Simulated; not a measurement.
Calculated with an electronic-structure code (gas phase, PBE0-D4/def2-TZVP geometries, no zero-point term in ΔE). CCSD(T)/CBS adds triple-zeta CCSD(T) − MP2 to the extrapolated MP2 energy (def2 sets, frozen cores). This one scheme is used for every species. Functionals use def2-TZVPP. Each species was taken in one conformer, which may not be the lowest.

Consider the substitution at a C–B bond: `BC[SiH](C)Cl` + NH₃ → `C[SiH](Cl)CN` + BH₃.

`BC[SiH](C)Cl`:

```xyz
13

B    -2.049    0.410   -0.966
C    -1.014   -0.507   -0.295
Si    0.477    0.517    0.212
C     1.834   -0.552    0.894
Cl    1.211    1.530   -1.434
H    -2.782    1.082   -0.297
H    -2.108    0.506   -2.157
H    -0.628   -1.312   -0.928
H    -1.350   -0.910    0.670
H     0.069    1.551    1.195
H     2.695    0.058    1.173
H     2.158   -1.286    0.152
H     1.487   -1.087    1.782
```

NH₃:

Cartesian coordinates in Å:
```
N 0.003 -0.013 -0.282
H 0.378 -0.855 0.138
H 0.555 0.762 0.065
H -0.936 0.106 0.078
```

`C[SiH](Cl)CN`:

Cartesian coordinates in Å:
```
C -0.661 1.797 -0.847
Si -0.013 0.646 0.461
Cl -1.511 0.315 1.858
C 0.454 -1.025 -0.245
N 0.857 -1.944 0.808
H -0.959 2.751 -0.408
H 0.112 1.994 -1.596
H -1.529 1.367 -1.352
H 1.122 1.247 1.202
H -0.370 -1.379 -0.888
H 1.308 -0.845 -0.911
H 1.077 -2.859 0.435
H 0.112 -2.064 1.483
```

BH₃:

Z-matrix (Å, degrees):
```
B
H 1 1.193
H 1 1.193 2 120.0
H 1 1.193 2 120.0 3 180.0
```

CCSD(T)/CBS gives +121.2 kJ/mol.

**Question.** Another level gave +116.0 kJ/mol. Which?
A. HF/def2-TZVPP
B. PBE0-D4/def2-TZVPP
C. SCS-MP2/def2-TZVPP
D. r2SCAN/def2-TZVPP

**Answer.** C. SCS-MP2/def2-TZVPP 116.0, r2SCAN 127.0, HF/def2-TZVPP 104.0, PBE0-D4 122.9 kJ/mol.

Largest T1 diagnostic among the species: 0.010.

In def2-TZVPP, CCSD(T) changes the Hartree–Fock value by +15.0 kJ/mol (the triples alone add +2.1 kJ/mol) and MP2 changes it by +19.5 kJ/mol.

CCSD(T)/CBS has its own doubt, a few kJ/mol and more with outer-core shells, so smaller differences from it don't rank the levels.

Wall-clock times of runs on species here (4 to 13 atoms): PBE0-D4/def2-TZVPP single point (4 runs), 0.45 to 4.2 s each on 2 to 4 threads; PBE0-D4/def2-TZVP vibrational analysis (2 runs), 3.5 to 7.5 s each on 2 threads; PBE0-D4/def2-TZVP relaxation (4 runs), 2 to 31 s each on 2 to 4 threads; CCSD(T)/def2-TZVPP single point (4 runs), 0.85 s to 3.9 min each on 2 to 4 threads. They ran on various AMD EPYC and Arm Neoverse processors (where recorded). Some hosts were shared, and the program was a development build.
